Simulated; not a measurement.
Reaction (ligand exchange at the Si–F bond): `C[SiH](F)CN` + NH₃ → `C[SiH](N)CN` + H–F

Gas-phase electronic energies from the program, PBE0-D4/def2-TZVP geometries. CCSD(T)/CBS is the MP2 limit (def2-TZVPP, def2-QZVPP) plus CCSD(T) − MP2 in def2-TZVPP, frozen cores. This one scheme is used for every species. Functionals use def2-TZVPP. B3LYP here is the variant with VWN-RPA as its local correlation; programs differ in this. Each species was taken in one conformer, which may not be the lowest.

`C[SiH](F)CN`:

Z-matrix (Å, degrees):
```
C
Si 1 1.852
H 1 1.093 2 110.9
H 1 1.093 2 109.2 3 -119.2
H 1 1.092 2 111.6 3 120.9
F 2 1.609 1 109.2 3 -56.3
C 2 1.874 1 112.2 3 64.2
H 2 1.490 1 111.0 3 -173.9
N 7 1.463 2 107.2 1 69.6
H 7 1.100 2 111.4 1 -163.5
H 7 1.095 2 107.6 1 -47.2
H 9 1.012 7 110.7 2 68.5
H 9 1.012 7 111.5 2 -172.5
```

NH₃:

```xyz
4

N    -0.011   -0.242    0.144
H     0.899    0.196    0.215
H    -0.198   -0.382   -0.841
H    -0.690    0.428    0.483
```

`C[SiH](N)CN`:

```xyz
15

C     0.630   -0.119   -1.802
Si   -0.456    0.509   -0.425
N     0.440    1.714    0.438
C    -0.881   -0.839    0.813
N     0.342   -1.367    1.404
H     0.098   -0.866   -2.396
H     1.525   -0.589   -1.389
H     0.934    0.686   -2.476
H    -1.749    1.012   -0.991
H    -0.019    2.263    1.148
H     1.095    2.287   -0.071
H    -1.612   -0.442    1.540
H    -1.401   -1.638    0.271
H     0.906   -0.610    1.772
H     0.146   -2.003    2.166
```

H–F:

```xyz
2

F     0.394    0.128    0.199
H    -0.394   -0.128   -0.199
```

CCSD(T)/CBS gives +21.5 kcal/mol.

(1) Another level gave +23.4 kcal/mol. Which?
A. B3LYP/def2-TZVPP
B. B2PLYP/def2-TZVPP
C. B3LYP-D4/def2-TZVPP
D. PBE-D4/def2-TZVPP

Largest T1 diagnostic among the species: 0.010.

Answers

(1) B. B2PLYP 23.4, B3LYP 24.4, PBE-D4 20.9, B3LYP-D4 22.4 kcal/mol.

The D4 term adds −2.0 kcal/mol with B3LYP and −1.1 kcal/mol with PBE0; it sums over pairs of atoms, weighted by their polarisabilities, and B3LYP, whose exchange is more repulsive, gets the larger term. In def2-TZVPP, CCSD(T) changes the Hartree–Fock value by −4.3 kcal/mol (the triples alone add −0.6 kcal/mol) and MP2 changes it by −5.0 kcal/mol.

CCSD(T)/CBS has its own doubt, a few kJ/mol and more with outer-core shells, so smaller differences from it don't rank the levels.

Wall-clock times of runs on species here (2 to 15 atoms): PBE0-D4/def2-TZVPP single point (4 runs), 0.15 to 4.3 s each on 2 to 4 threads; PBE-D4/def2-TZVPP single point (4 runs), 0.2 to 3.6 s each on 2 to 4 threads; PBE0-D4/def2-TZVP vibrational analysis (2 runs), 1.2 to 7.5 s each on 2 threads; CCSD(T)/def2-QZVPP single point (2 runs), 0.75 to 10 s each on 2 threads; MP2/def2-QZVPP single point (2 runs), 36 to 44 s each on 4 threads; CCSD(T)/def2-TZVPP single point (4 runs), 0.25 s to 16 min each on 2 to 4 threads. They ran on AMD EPYC 7R13 or Arm Neoverse V1 (where recorded). Some hosts were shared, and the program was a development build.
